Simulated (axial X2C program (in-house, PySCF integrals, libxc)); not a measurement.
**Potential curves of NaAt⁻, two-component**

Calculated with an axial X2C code built on PySCF integrals. Two-component (2c) means X2C with spin–orbit coupling and atomic mean-field two-electron Coulomb and Gaunt terms. Basis: At dyall-acv3z [13s15p11d6f1g], Na dyall-av3z [10s9p5d2f] (cores contracted in-house); Gaussian nuclei, density fitting, unrestricted open shells. Masses: At 209.987 u, Na 22.990 u.

State: Ω = 1/2 (⟨Sz⟩ = 0.50, ⟨Lz⟩ = 0.00 at HF). Energies in cm⁻¹ from the fragments at the same level (At- + Na). Fits are polynomials in 1 − R0/R over 0.85 to 1.23 times the lowest point R0.

```tsv
R (Å)	CCSD(T)
2.7691	-6118
2.8604	-6639
2.9517	-6923
3.0430	-7029
3.1495	-6990
3.2560	-6829
```

Correlated methods: 9 electrons correlated (number of frozen shells: At 5 s, 4 p, 3 d, 1 f; Na 2 s, 1 p), 303 virtual spin orbitals or spinors in MP2, 90 natural virtuals in coupled cluster.

One determinant describes the state; a PBE0 search over occupations chose it and may have missed a lower one. De is counted from the lowest determinant-based energies of the atoms at the same level, without counterpoise correction. CCSD and (T) use frozen natural virtuals with an MP2 correction for the truncation; (T) itself is uncorrected, so its De runs slightly low. With the outer-core shells frozen, correlated bond lengths of heavy atoms tend to come out a few hundredths of an ångström too long. Coupled cluster ran on the points near the minimum only. MP2 and coupled cluster on one determinant become unreliable at the stretched end.

(1) Fit the CCSD(T) curve near its minimum: give the equilibrium distance, the harmonic wavenumber and the well depth.

Results:

(1) At CCSD(T), 2c: Re = 3.068 Å, ωe ≈ 152 cm⁻¹, De = 0.87 eV to At- + Na; Be follows as 0.0864 cm⁻¹.

The run behind this (2 atoms in its input) took 51 s (wall time) on one thread of Arm Neoverse V1. The host was shared with other jobs, which can slow a run.
